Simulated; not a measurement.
Results of a calculation; reference values are marked as such.
All-electron atom: Pa3+ in [Xe] 4f14 5d10 5f2 6s1.5 6p6 7p0.5 (fractional occupations, a model configuration). Code: a radial shooting solver on a logarithmic mesh with Libxc functionals. Model: scalar-relativistic Kohn-Sham, PBE, spin-polarised, spherical densities, point nucleus; open shells are filled with parallel spins first (spin-orbit coupling, left out, can overturn this in heavy ions).

X-ray form factor f0, the Fourier transform of the density (f0(0) = 88):

| sin(theta)/lambda (1/angstrom) | f0 (electrons) |
|---|---|
| 0.05 | 86.951 |
| 0.1 | 84.176 |
| 0.15 | 80.396 |
| 0.2 | 76.186 |
| 0.25 | 71.926 |
| 0.3 | 67.868 |
| 0.4 | 60.745 |
| 0.5 | 54.812 |
| 0.6 | 49.691 |
| 0.8 | 41.268 |
| 1 | 34.869 |
| 1.25 | 28.716 |
| 1.5 | 23.836 |
| 2 | 17.318 |

Cost: the calculation behind this needed 0.51 s on one thread (processor not recorded).
